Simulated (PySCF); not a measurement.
How methods differ on the excitation energy of Po(2+)

Po(2+) [Xe] 4f14 5d10 6s2 6p2 (3P) → Po(2+) [Xe] 4f14 5d10 6s1 6p3 (5S), as a difference of total energies. All numbers are calculated (PySCF 2.14, the spin-free X2C one-electron Hamiltonian (Gaussian nucleus), in x2c-TZVPPall with one added diffuse shell each of s, p, d, f type (12s8p7d4f, 99 functions)). Correlated levels: valence: [Xe] 4f14 5d10 frozen; valence and next inner shell: [Kr] 4d10 4f14 frozen. The calculations carry no spin-orbit coupling.

```
                                method  excitation energy (eV)
                                   UHF                   7.885
                                   LDA                  10.784
                                   PBE                  10.462
                                  PBE0                   9.963
                                r2SCAN                   9.738
                                  PW91                  10.477
                                  BLYP                  10.880
                                 B97-3                  10.285
                         MP2 (valence)                   8.554
                     SCS-MP2 (valence)                   8.853
    MP2 (valence and next inner shell)                   9.674
SCS-MP2 (valence and next inner shell)                   9.788
```

Problem. How much does correlation contribute at MP2 (valence and next inner shell)?

Solution. 9.674 − (7.885) = 1.789 eV, measured against UHF.

Spin-orbit coupling is strong in these open shells (close to jj coupling). The scalar numbers leave it out and a first-order estimate fails, so it can dominate the gap to the real levels.
